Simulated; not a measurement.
The same group exchange along the group B, Ga, In.

Gas-phase electronic energies from the program, PBE0-D4/def2-TZVP geometries. CCSD(T)/CBS is the MP2 limit (def2-TZVPP, def2-QZVPP) plus CCSD(T) − MP2 in def2-TZVPP, frozen cores. This one scheme is used for every species. Elements past krypton have def2 core potentials. For Ga, In outer-core shells are correlated without core-valence functions, which leaves a few kJ/mol of doubt a bond. Scalar relativity is left out up to krypton. One conformer a species, not always the lowest.

| reaction | CCSD/CBS(def2) (eV) |
| --- | --- |
| `CCB(F)S` + `NCF` → `NB(F)S` + `CCCF` | -1.16 |
| `C[CH2][Ga]([F])[SH]` + `NCF` → `[NH2][Ga]([F])[SH]` + `CCCF` | -0.56 |
| `C[CH2][In]([F])[SH]` + `NCF` → `[NH2][In]([F])[SH]` + `CCCF` | -0.34 |

Problem. Give the CCSD(T)/CBS values in the same order. (Best estimate.)

Solution. The calculation gave: -1.14, -0.53, -0.33 eV.

Largest T1 diagnostic: 0.015, for `[NH2][In]([F])[SH]`.

Wall-clock times of runs on species here: PBE0-D4/def2-TZVP vibrational analysis (5 runs), 32 s to 6.2 min each. They ran on 2 to 4 threads of various Arm Neoverse and Intel Xeon processors (where recorded). Some shared hosts; development build.
